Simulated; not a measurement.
Reactions of C$_{6}$H$_{13}$N (`NC1CCCCC1`).

Program: an electronic-structure code. Geometries: PBE0-D4/def2-TZVP. ΔE: electronic, gas phase. CBS: MP2 limit from def2 TZ/QZ plus the TZ coupled-cluster correction, frozen cores. This one scheme is used for every species, atoms too. For atomizations the MP2-based limit and the directly extrapolated one differ by several kJ/mol either way, and by 10 to 25 for some Ge, Se and Sn compounds, so smaller differences from it don't rank the levels. DFT in def2-TZVPP. Open shells (•) are unrestricted, without spin–orbit coupling. Spin–orbit coupling would lower the free atoms: a little for C. One conformer a species, not always the lowest.

```
                              reaction  PBE0-D4 (kJ/mol)  CCSD(T)/CBS(def2) (kJ/mol)
             `NC1CCCCC1` → `C1CCCNCC1`                48                          52
`NC1CCCCC1` + HCl → `ClC1CCCCC1` + NH₃               -25                         -26
 `NC1CCCCC1` + H₂O → `OC1CCCCC1` + NH₃                 0                           3
       `NC1CCCCC1` → 6 C• + 13 H• + N•              8160                        8081
```

Largest T1 diagnostic: 0.009, for `OC1CCCCC1`.

Wall-clock times of runs on species here: PBE0-D4/def2-TZVP relaxation (7 runs), 0.65 to 28 s each. They ran on 2 threads of AMD EPYC 7R13 (where recorded), plus one NVIDIA H100 GPU for 4 of the runs. Some shared hosts and GPUs; development build.
